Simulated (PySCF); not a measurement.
C₅H₁₀. Atoms are numbered in the order given.

```xyz
15

C     -0.0788     2.1101     0.0000
C     -0.6770     0.7347     0.0000
C     -0.0422    -0.4507     0.0000
C      1.4548    -0.6206     0.0000
C     -0.8163    -1.7446     0.0000
H     -0.4101     2.6845     0.8833
H      1.0201     2.1043     0.0000
H     -0.4101     2.6845    -0.8833
H     -1.7743     0.7095     0.0000
H      1.7796    -1.1985     0.8835
H      1.7796    -1.1985    -0.8835
H      2.0020     0.3311     0.0000
H     -1.9032    -1.5755     0.0000
H     -0.5637    -2.3575     0.8839
H     -0.5637    -2.3575    -0.8839
```

Geometry: B3LYP-D3(BJ)/def2-SVP.

These are PySCF with PBE/def2-TZVP values and carry that method's errors.

ESP charges are fitted to the potential on shells at 1.4 to 2.0 van der Waals radii. Atomic charges (e):

```
atom  Mulliken    IAO  meta-Löwdin  Löwdin  ESP fit
----  --------  -----  -----------  ------  -------
C1       -0.32  -0.43        -0.35   -0.31    -0.43
C2       -0.14  -0.17        -0.14   -0.20    -0.19
C3        0.04   0.02         0.02   -0.24     0.40
C4       -0.34  -0.43        -0.35   -0.27    -0.54
C5       -0.34  -0.43        -0.35   -0.28    -0.86
H6        0.12   0.15         0.12    0.13     0.13
H7        0.10   0.14         0.11    0.12     0.13
H8        0.12   0.15         0.12    0.13     0.13
H9        0.08   0.13         0.10    0.14     0.12
H10       0.12   0.15         0.12    0.13     0.15
H11       0.12   0.15         0.12    0.13     0.15
H12       0.10   0.14         0.12    0.12     0.14
H13       0.11   0.14         0.12    0.13     0.20
H14       0.11   0.14         0.12    0.13     0.23
H15       0.11   0.14         0.12    0.13     0.23
```

Give the Mayer and Wiberg (Löwdin basis) orders of the bonds. (Estimate from the structure and the level; the computed values follow.)


| bond | Mayer | Wiberg |
|---|---|---|
| C1–C2 | 0.99 | 1.32 |
| C2–C3 | 1.88 | 1.91 |
| C3–C4 | 0.98 | 1.24 |
| C3–C5 | 0.99 | 1.24 |
| C1–H6 | 0.95 | 0.89 |
| C1–H7 | 0.97 | 0.89 |
| C1–H8 | 0.95 | 0.89 |
| C2–H9 | 0.95 | 0.82 |
| C4–H10 | 0.95 | 0.89 |
| C4–H11 | 0.95 | 0.89 |
| C4–H12 | 0.97 | 0.89 |
| C5–H13 | 0.97 | 0.89 |
| C5–H14 | 0.96 | 0.89 |
| C5–H15 | 0.96 | 0.89 |
